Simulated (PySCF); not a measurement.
Level of theory: M06-2X/def2-TZVP single points in PySCF, grid level 3; every species was optimised with PBE0-D3(BJ)/def2-SVP. Enthalpies at 298.15 K use unscaled PBE0-D3(BJ)/def2-SVP harmonic frequencies.

**Question.** Rank by C–H bond dissociation enthalpy (kJ/mol), weakest such bond computed, lowest first.
A. `CO[SiH3]` (CH6OSi)
B. `C=CC(F)F` (C3H4F2)
C. `[CH3][Al]([Cl])[Cl]` (CH3AlCl2)
D. `[CH3][GeH3]` (CH6Ge)

**Answer.** B (367), A (400), C (413), D (426).

Sites or products: `[CH3][Al]([Cl])[Cl]` (CH3AlCl2): `[CH2][Al]([Cl])[Cl]` + H•; methyl germane: `[CH2][GeH3]` + H•; `CO[SiH3]` (CH6OSi): `[CH2]O[SiH3]` + H•; `C=CC(F)F` (C3H4F2): `C=C[C](F)F` + H•.

Others at the same level:
| molecule | C–H bond dissociation enthalpy (kJ/mol), weakest such bond computed |
| --- | --- |
| 2-fluoropropane, `CC(C)F` (C3H7F) | 402 |
| methoxydichloroborane, `COB(Cl)Cl` (CH3BCl2O) | 407 |
| trimethylgallium, `[CH3][Ga]([CH3])[CH3]` (C3H9Ga) | 409 |
| 1,1-difluoroethane, `CC(F)F` (C2H4F2) | 415 |
| 2,2-difluoropropane, `CC(C)(F)F` (C3H6F2) | 434 |

Timing: 9 timed runs behind this (inputs of 7 to 13 atoms) needed 4 to 29 min of wall time each (median 8.3 min), on one thread of various AMD EPYC and Arm Neoverse processors. The hosts were shared with other jobs, which can slow a run.
